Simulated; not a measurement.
The structure below was handed to an optimiser as a first guess. In(Me)3 (intended: SMILES [CH3][In]([CH3])[CH3]), every atom displaced at random, sigma 0.20 A.

```xyz
13

In    -0.0451     0.2994    -0.1294
C     -1.7272    -1.7591    -0.3252
H     -0.7414    -2.2981    -1.6069
H     -2.5726    -1.2510    -0.3848
H     -1.3434    -2.2788     0.6274
C     -0.1877     2.0022    -1.2656
H      0.6320     2.1087    -2.0675
H      0.2108     2.4854    -0.3481
H     -0.9603     1.9179    -1.3813
C      1.5742    -0.2323     1.2870
H      1.5963     0.8792     1.9325
H      2.1774    -0.8974     0.9168
H      1.3871    -0.9760     2.7451
```
Charge 0, spin multiplicity 1.

Method: B3LYP (VWN5)/def2-TZVP with def2 ECPs, restricted as run.

After 26 energy evaluations the energy has fallen by 254.3 kcal/mol and the intended bonds are there. Against the start: Newly counted as bonds: In1–C2 (2.67 → 2.19 Å), C2–H3 (1.70 → 1.09 Å), C10–H11 (1.29 → 1.09 Å), C10–H13 (1.65 → 1.09 Å). The end point (C1): very flat minimum (lowest mode 7 cm⁻¹; its symmetry is not resolved).

Final geometry:
```xyz
13

In    -0.0117     0.0054     0.0143
C     -1.4100    -1.6290    -0.3965
H     -1.2149    -2.0349    -1.3917
H     -2.4364    -1.2579    -0.3850
H     -1.3134    -2.4327     0.3331
C     -0.1543     1.8759    -1.1156
H      0.6689     1.9304    -1.8318
H     -0.0688     2.7324    -0.4450
H     -1.0944     1.9421    -1.6629
C      1.5523    -0.2411     1.5271
H      1.9946     0.7157     1.8040
H      2.3407    -0.8853     1.1306
H      1.1475    -0.7210     2.4195
```

Bonds are judged by distance (1.2 times the sum of covalent radii, 1.32 for bridging hydrogen, 1.5 where pieces are held stiffly; atoms across a flat four-ring of two O, N, S or halogen bridges, and doubly bridged s-block atoms, are not joined).
